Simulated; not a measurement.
Reactions of C₂H₉ClGeSi (`C[CH2][GeH]([SiH3])[Cl]`).

Program: an electronic-structure code. Geometries: PBE0-D4/def2-TZVP. ΔE: electronic, gas phase. CBS: MP2 limit from def2 TZ/QZ plus the TZ coupled-cluster correction, frozen cores. This one scheme is used for every species. def2 core potentials past Kr. For Br, Ge, Mg, Sb, Ta, Te outer-core shells are correlated without core-valence functions, which leaves a few kJ/mol of doubt a bond. Scalar relativity is left out up to krypton. Each species was taken in one conformer, which may not be the lowest.

| reaction | CCSD(T)/CBS(def2) (kJ/mol) |
| --- | --- |
| `C[CH2][GeH]([SiH3])[Cl]` + `COB(O)F` → `COB(F)O[SiH3]` + `C[CH2][GeH2][Cl]` | -70 |
| `C[CH2][GeH]([SiH3])[Cl]` + `[SiH3]OCS` → `[SiH3]OCS[SiH3]` + `C[CH2][GeH2][Cl]` | -37 |
| `C[CH2][GeH]([SiH3])[Cl]` + `C[O][Mg][OH]` → `C[O][Mg][O][SiH3]` + `C[CH2][GeH2][Cl]` | -106 |
| `C[CH2][GeH]([SiH3])[Cl]` + `N=C(O)CO` → `OC/C(O)=N\[SiH3]` + `C[CH2][GeH2][Cl]` | -29 |
| `C[CH2][GeH]([SiH3])[Cl]` + `[OH][Al]([F])[Br]` → `C[O][Al]([F])[Br]` + `[CH3][GeH]([SiH3])[Cl]` | 56 |
| `C[CH2][GeH]([SiH3])[Cl]` + `O=C[TeH]` → `O=C[Te][SiH3]` + `C[CH2][GeH2][Cl]` | -43 |
| `C[CH2][GeH]([SiH3])[Cl]` + `[NH]=[Ta]([NH2])([NH2])[NH2]` → `C[N]=[Ta]([NH2])([NH2])[NH2]` + `[CH3][GeH]([SiH3])[Cl]` | 14 |
| `C[CH2][GeH]([SiH3])[Cl]` + `[OH][SbH][SiH3]` → `CC[O][SbH][SiH3]` + `[SiH3][GeH2][Cl]` | ? |
| `C[CH2][GeH]([SiH3])[Cl]` + `O[Si](O)(O)O` → `CCO[Si](O)(O)O` + `[SiH3][GeH2][Cl]` | ? |
| `C[CH2][GeH]([SiH3])[Cl]` + `OB(O)O` → `OB(O)O[SiH3]` + `C[CH2][GeH2][Cl]` | ? |

(1) Fill in the missing values. (Best estimate.)

Largest T1 diagnostic: 0.018, for `[NH]=[Ta]([NH2])([NH2])[NH2]`.

Results:

(1) Computed: `C[CH2][GeH]([SiH3])[Cl]` + `[OH][SbH][SiH3]` → `CC[O][SbH][SiH3]` + `[SiH3][GeH2][Cl]`: +75.4 kJ/mol; `C[CH2][GeH]([SiH3])[Cl]` + `O[Si](O)(O)O` → `CCO[Si](O)(O)O` + `[SiH3][GeH2][Cl]`: +79.3 kJ/mol; `C[CH2][GeH]([SiH3])[Cl]` + `OB(O)O` → `OB(O)O[SiH3]` + `C[CH2][GeH2][Cl]`: -69.9 kJ/mol.

Wall times of runs on species here (5 to 15 atoms): PBE0-D4/def2-TZVP relaxation (24 runs), 8.5 to 80 s each on 2 to 4 threads, plus one NVIDIA H100 GPU for 6 of the runs; PBE0-D4/def2-TZVP vibrational analysis (16 runs), 34 s to 4.1 min each on 2 to 4 threads, plus one NVIDIA H100 GPU for one of the runs. They ran on various AMD EPYC, Arm Neoverse and Intel Xeon processors (where recorded). Some hosts and some GPUs were shared with other jobs. The program was a development build.
